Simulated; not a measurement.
Start from `O[SiH2]S[Si](O)(O)O` and change one atom or group to get `C=CO[Si](O)(O)O`.

PBE0-D4/def2-TZVP geometries, multiplicity 1. Each molecule was computed in one conformer, which needn't be the lowest.

```json
{"property": "HOMO energy (PBE0/def2-TZVPP) / eV", "`O[SiH2]S[Si](O)(O)O`": "-7.57"}
{"property": "HOMO energy (ωB97M-V/def2-TZVPP) / eV", "`O[SiH2]S[Si](O)(O)O`": "-9.75"}
{"property": "HOMO energy (PBE/def2-TZVPP) / eV", "`O[SiH2]S[Si](O)(O)O`": "-6.30"}
{"property": "LUMO energy (PBE0/def2-TZVPP) / eV", "`O[SiH2]S[Si](O)(O)O`": "-0.09"}
{"property": "HOMO–LUMO gap (PBE0/def2-TZVPP) / eV", "`O[SiH2]S[Si](O)(O)O`": "7.49"}
{"property": "LUMO energy (B3LYP/def2-TZVPP) / eV", "`O[SiH2]S[Si](O)(O)O`": "-0.31"}
```

Task: Give the same properties after the change, and the shifts. (An estimate is asked.)

Result: the program gave:
```json
{"property": "HOMO energy (PBE0/def2-TZVPP) / eV", "`C=CO[Si](O)(O)O`": "-6.91", "shift": "0.66"}
{"property": "HOMO energy (ωB97M-V/def2-TZVPP) / eV", "`C=CO[Si](O)(O)O`": "-9.19", "shift": "0.56"}
{"property": "HOMO energy (PBE/def2-TZVPP) / eV", "`C=CO[Si](O)(O)O`": "-5.70", "shift": "0.60"}
{"property": "LUMO energy (PBE0/def2-TZVPP) / eV", "`C=CO[Si](O)(O)O`": "0.50", "shift": "0.59"}
{"property": "HOMO–LUMO gap (PBE0/def2-TZVPP) / eV", "`C=CO[Si](O)(O)O`": "7.41", "shift": "-0.08"}
{"property": "LUMO energy (B3LYP/def2-TZVPP) / eV", "`C=CO[Si](O)(O)O`": "0.11", "shift": "0.42"}
```

With PBE0 the HOMO rises by 0.66 eV and the LUMO rises by 0.59 eV, so the gap narrows by about 0.07 eV. PBE moves the HOMO by 0.60 eV and ωB97M-V by 0.56 eV.

B3LYP here is the variant with VWN-RPA as its local correlation; programs differ in this.

Positive LUMOs are unbound, so they and the gaps depend on the basis.

Wall-clock times of runs on species here (13 atoms): PBE0-D4/def2-TZVPP single point (2 runs), 2.6 to 2.9 s each; wB97M-V/def2-TZVPP single point (2 runs), 3.5 to 4.1 s each; PBE0-D4/def2-TZVP relaxation (2 runs), 25 to 31 s each. They ran on one NVIDIA H100 GPU, with 2 threads of AMD EPYC 7R13. The hosts and some GPUs were shared with other jobs. The program was a development build.
